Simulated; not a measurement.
Task: All-electron atom: the protactinium ion Pa46+ in [Kr] 4d9. All-electron calculation, scalar-relativistic Kohn-Sham, LB94 model potential, spin-polarised, spherical densities, finite nucleus; open shells are filled with parallel spins first (spin-orbit coupling, left out, can overturn this in heavy ions); Fermi nuclear charge, rms radius 5.6995 fm. Program: a radial shooting solver on a logarithmic mesh with Libxc functionals. Some entries of the table are withheld. Estimate them.

orbital,occ.,eigenvalue (eV),r(max) (bohr),<r^2> (bohr^2)
1s down,1,-115387.5,0.008283,0.0002694
1s up,1,-115387.4,0.008283,0.0002693
2s up,1,-23261.21,0.04908,0.004028
2s down,1,-23260.80,0.04908,0.004028
2p up,3,-19771.32,0.04180,0.003578
2p down,3,-19771.01,0.04180,0.003578
3s up,1,-7444.928,0.1385,0.02544
3s down,1,-7444.512,0.1385,0.02544
3p up,3,-6468.475,0.1408,0.02697
3p down,3,-6468.094,0.1408,0.02698
3d up,5,-5616.227,0.1150,0.02232
3d down,5,-5615.389,0.1150,0.02233
4s up,1,-3255.100,0.2986,0.1056
4s down,1,-3253.197,0.2986,0.1056
4p up,3,-2908.189,0.3145,0.1177
4p down,3,-2906.177,0.3145,0.1177
4d up,5,-2574.358,(1),0.1192
4d down,4,-2572.473,(2),0.1191
5s up,0,-1823.961,0.5470,0.3197
5s down,0,-1822.806,0.5471,0.3199
5p up,0,-1670.867,0.5792,0.3562
5p down,0,-1669.790,0.5793,0.3564

Result: 
(1) 4d up r(max) (bohr): 0.3107
(2) 4d down r(max) (bohr): 0.3106

Timing: the run behind this took 0.2 s on one thread (processor not recorded).
